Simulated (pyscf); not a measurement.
`[O]=[Ga][OH]` → `[O]=[Ga][OH]` (hydrogen shift; singlet surface; H–O broken, H–O formed). Optimised with ωB97X-D3(BJ)/def2-SVP in PySCF. MP2 and CC: frozen core, UHF for open shells. ΔMP2 is the change of the MP2 total energy from the triple- to the quadruple-zeta basis. Energies in kJ/mol from the reactant's lowest minimum found.

| level | barrier | reaction energy |
|---|---|---|
| B3LYP-D3(BJ)/def2-TZVP | 334.3 | 0.0 |
| PBE0-D3(BJ)/def2-TZVP | 336.3 | 0.0 |
| M06-2X/def2-TZVP | 349.1 | 0.0 |
| ωB97M-D3(BJ)/def2-TZVP | 349.1 | 0.0 |
| HF/def2-TZVP | ___ | 0.0 |
| MP2/def2-QZVPP | 330.1 | 0.0 |
| CCSD(T)/def2-TZVPP + ΔMP2(QZVPP) | ___ | 0.0 |

Problem. What belongs in the gaps?

Solution. 
- HF/def2-TZVP, barrier: 434.3
- CCSD(T)/def2-TZVPP + ΔMP2(QZVPP), barrier: 332.9

At the saddle there is also a short Ga–H contact that neither side keeps, since the hydrogen passes close to the gallium on its way between the two oxygens bound to it. This is the saddle that the search found; another between the same sides may lie lower. The saddle's closed-shell reference is unstable to symmetry breaking; treat the single-reference values with care. The CCSD(T) − MP2 part came from the unnamed code, without density fitting, on the same reference. The frozen core leaves the outer d or s,p core shells of the metals and heavy elements correlated in the MP2 and CC values, and def2-TZVPP describes them poorly, which can shift differences by a few kcal/mol. Elements up to Kr have no core potential and no relativistic terms here.
